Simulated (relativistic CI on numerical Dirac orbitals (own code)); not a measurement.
Method of calculation: Dirac-Coulomb-Breit CI, separate exchange-only KLI orbitals for each configuration, model QED, unscaled Slater integrals (own radial code, finite nucleus).

The strongest absorption lines from the ground level of an ion, among the configurations computed and to levels below about 874 eV (vacuum wavelength in Å, gf): 14.207 (0.12), 14.212 (0.2), 14.222 (0.071), 14.231 (0.017), 14.275 (0.057), 14.312 (0.013), 14.320 (0.073), 25.666 (2.5).

Task: Which ion is it?
A. Mc56+
B. Rg52+
C. Bh46+
D. Bh48+

Result: D. Bh48+ has 59 electrons and the ground level 4s2 4p6 4d10 4f13 2F°_7/2; the strongest line goes to 4s2 4p6 4d9 4f14 2D_5/2. The pattern of lines fixes the number of electrons, and along that sequence the line energies rise steadily with the charge (about as its square where n changes within one kind of shell, about linearly where n is kept but much faster in heavy ions where fine structure, which grows about as Z⁴, sets the gap, and irregularly where shells cross), which fixes Z. Configurations outside the model, such as inner-shell arrays, can give stronger lines. At this charge energies of transitions that change n are usually good to better than 1 %, and those within a shell (Δn = 0) to a few per cent.

LS names give the leading component of a level, which can be under half, so a name can repeat, a term be missing and a line seem to break the LS rules.

Cost: the calculation behind this needed 1.7 s of wall time on one thread (processor not recorded).
